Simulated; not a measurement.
```xyz
19

C    -0.9306   -2.0962    1.8946
O    -1.7319   -1.2083    1.1528
C    -1.1088   -0.3252    0.3428
C    -1.9378    0.5365   -0.3753
C    -1.3925    1.4746   -1.2301
C    -0.0179    1.5718   -1.3852
C     0.8047    0.7143   -0.6703
C     2.2676    0.8422   -0.8569
O     2.8020    1.6363   -1.5866
O     2.9751   -0.0334   -0.1174
C     0.2684   -0.2375    0.1961
H    -0.2642   -1.5593    2.5782
H    -0.3318   -2.7384    1.2398
H    -1.6162   -2.7131    2.4727
H    -3.0098    0.4490   -0.2441
H    -2.0480    2.1379   -1.7820
H     0.4309    2.2989   -2.0492
H     3.9046    0.1404   -0.3180
H     0.9362   -0.8904    0.7383
```

The species carries charge 0 and has multiplicity 1.

(1) List the PBE0/def2-TZVPP orbital energies in eV (the Gaussian-basis code of the program). (Estimate.)

Results:

(1) Computed: Occupied: -524.01, -523.82, -522.29, -281.80, -280.18, -279.76, -278.89, -278.58, -278.58, -278.53, -278.41, -31.18, -30.32, -28.57, -24.45, -21.97, -21.41, -19.95, -18.80, -17.32, -16.52, -15.45, -14.40, -13.98, -13.59, -13.57, -13.42, -12.95, -12.54, -11.98, -11.48, -11.04, -10.69, -10.36, -9.78, -9.61, -9.26, -8.13, -7.69, -6.74. Lowest empty: -1.44, -0.11, 1.15, 1.50, 1.63, 1.93, 2.25, 2.92.
